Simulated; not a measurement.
Reactions of CH3Cl2GaO (`C[O][Ga]([Cl])[Cl]`).

Program: an electronic-structure code. Geometries: PBE0-D4/def2-TZVP. ΔE: electronic, gas phase. CCSD(T)/CBS is the MP2 limit (def2-TZVPP, def2-QZVPP) plus CCSD(T) − MP2 in def2-TZVPP, frozen cores. This one scheme is used for every species. Elements past krypton have def2 core potentials. For Ga, I, Y outer-core shells are correlated without core-valence functions, which leaves a few kJ/mol of doubt a bond. Scalar relativity is left out up to krypton. One conformer a species, not always the lowest.

(1) Order these by ΔE at CCSD(T)/CBS, lowest first. (Best estimate.)
A. `C[O][Ga]([Cl])[Cl]` + `OC1=CB1` → `C[O][Ga]([OH])[Cl]` + `ClC1=CB1`
B. `C[O][Ga]([Cl])[Cl]` + `CO[SiH](Cl)I` → `[Cl][Ga]([Cl])[I]` + `CO[SiH](Cl)OC`
C. `C[O][Ga]([Cl])[Cl]` + `O=COC[SiH3]` → `[SiH3][Ga]([Cl])[Cl]` + `COCOC=O`
D. `C[O][Ga]([Cl])[Cl]` + `C=CC(C)=O` → `[CH3][Ga]([Cl])[Cl]` + `C=CC(=O)OC`
E. `C[O][Ga]([Cl])[Cl]` + `C[O][Y]([NH2])[O]C` → `C[O][Ga]([NH2])[Cl]` + `C[O][Y]([Cl])[O]C`
F. `C[O][Ga]([Cl])[Cl]` + `O=C/C=C\O` → `[Cl][Ga-]1([Cl])[O]C=CC=[O+]1` + CH₃OH
G. `C[O][Ga]([Cl])[Cl]` + NH₃ → `[NH2][Ga]([Cl])[Cl]` + CH₃OH

Largest T1 diagnostic: 0.018, for `O=C/C=C\O`.

Results:

(1) F (-26.5 kcal/mol), B (-24.2 kcal/mol), E (-19.0 kcal/mol), D (-3.1 kcal/mol), G (+1.7 kcal/mol), C (+11.5 kcal/mol), A (+15.2 kcal/mol).

Wall times of runs on species here: PBE0-D4/def2-TZVP vibrational analysis (16 runs), 7.5 s to 4.9 min each. They ran on 2 to 4 threads of various AMD EPYC, Arm Neoverse and Intel Xeon processors (where recorded), plus one NVIDIA H100 GPU for 3 of the runs. Some shared hosts and GPUs; development build.
